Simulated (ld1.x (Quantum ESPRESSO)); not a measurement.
**Logarithmic derivatives: thallium (Tl), PAW**

| Item | Value |
| --- | --- |
| Element | thallium (Tl) |
| Generator | ld1.x (Quantum ESPRESSO) 7.5 |
| Type | PAW |
| Functional | PBEsol |
| Relativity | fully relativistic |
| Frozen core | [Kr] 4d10 4f14 |
| Valence charge | 21 |
| Reference configuration | 5s2 5p6 5d10 6s1.75 6p1.25 |
| Partial waves | 5s (bound): rcut 1.45, rcutus 1.80 bohr; 6s (bound): rcut 1.45, rcutus 1.80 bohr; 5p (bound): rcut 1.30, rcutus 1.40 bohr; 6p (bound): rcut 1.30, rcutus 1.40 bohr; 5d (bound): rcut 1.40, rcutus 1.80 bohr; 5d channel at 4 Ry: rcut 1.40, rcutus 1.80 bohr |
| Local potential | all-electron potential smoothed inside 1.35 bohr (lloc = -1) |
| Core correction | a·sin(br)/r model core inside 0.70 bohr |
| Augmentation charge | BESSEL, radius 1.30 bohr |

Open shells are filled in proportion to 2j + 1 (rel_dist='average').

The phase is arctan(r·u′/u) with u = r·R(r), unwrapped; energies in Ry, scanned from -12 to 5 Ry. A pole is an energy at which the radial function vanishes at the test radius. The pseudo phase is shifted by a multiple of π to meet the all-electron one at the reference energy, and phase errors are pseudo minus all-electron; the curves can meet again beyond the range given. Levels narrower than the energy grid can be missing from the lists of poles.

Question: For each channel, where are the poles, and over which energies does the pseudopotential scatter like the atom?

Answer:

| channel | radius (bohr) | reference energy (Ry) | poles, all-electron | poles, pseudo | unbroken range about the reference energy with phases within 0.05 rad | phase error 1 Ry above the reference energy (rad) |
| --- | --- | --- | --- | --- | --- | --- |
| s | 1.94 | -0.73 | -9.55 | -9.55 | the whole range | +0.001 |
| p1/2 | 1.94 | -0.25 | -6.54 | -6.54 | the whole range | +0.001 |
| p3/2 | 1.94 | -0.17 | -4.90 | -4.90 | the whole range | +0.000 |
| d3/2 | 1.94 | -1.27 | -0.26 | -8.00, -0.27 | above -7.3 | -0.002 |
| d5/2 | 1.94 | -1.11 | 0.03 | 0.02 | the whole range | -0.001 |

The ghost test of this file was not conclusive.

Phases in the p3/2 channel:

```csv
E (Ry),all-electron,pseudo
-12.00,1.406,1.406
-11.76,1.404,1.404
-11.52,1.402,1.402
-11.28,1.399,1.399
-11.04,1.397,1.397
-10.80,1.394,1.394
-10.56,1.391,1.391
-10.32,1.388,1.388
-10.08,1.385,1.385
-9.84,1.381,1.381
-9.60,1.377,1.378
-9.36,1.373,1.374
-9.12,1.369,1.369
-8.88,1.365,1.365
-8.64,1.359,1.359
-8.40,1.353,1.353
-8.16,1.347,1.347
-7.92,1.340,1.340
-7.68,1.331,1.331
-7.44,1.321,1.321
-7.20,1.309,1.309
-6.96,1.293,1.293
-6.72,1.273,1.273
-6.48,1.244,1.244
-6.24,1.199,1.199
-6.00,1.117,1.117
-5.76,0.916,0.916
-5.52,0.043,0.043
-5.28,-1.215,-1.215
-5.04,-1.502,-1.502
-4.80,-1.605,-1.605
-4.56,-1.659,-1.659
-4.32,-1.693,-1.693
-4.08,-1.718,-1.718
-3.84,-1.738,-1.738
-3.60,-1.756,-1.756
-3.36,-1.771,-1.771
-3.12,-1.786,-1.786
-2.88,-1.800,-1.800
-2.64,-1.814,-1.814
-2.40,-1.828,-1.828
-2.16,-1.843,-1.843
-1.92,-1.859,-1.859
-1.68,-1.876,-1.876
-1.44,-1.894,-1.894
-1.20,-1.915,-1.915
-0.96,-1.938,-1.938
-0.72,-1.964,-1.964
-0.48,-1.994,-1.994
-0.24,-2.028,-2.028
0.00,-2.070,-2.070
0.24,-2.119,-2.119
0.48,-2.180,-2.180
0.72,-2.255,-2.255
0.96,-2.350,-2.350
1.20,-2.473,-2.473
1.44,-2.631,-2.630
1.68,-2.831,-2.829
1.92,-3.070,-3.067
2.16,-3.328,-3.325
2.40,-3.575,-3.571
2.64,-3.786,-3.782
2.88,-3.954,-3.951
3.12,-4.085,-4.082
3.36,-4.187,-4.184
3.60,-4.267,-4.264
3.84,-4.331,-4.328
4.08,-4.383,-4.380
4.32,-4.426,-4.423
4.56,-4.462,-4.459
4.80,-4.492,-4.490
```

Run time: the calculation behind this needed 3.2 s of wall time on one thread (processor not recorded).
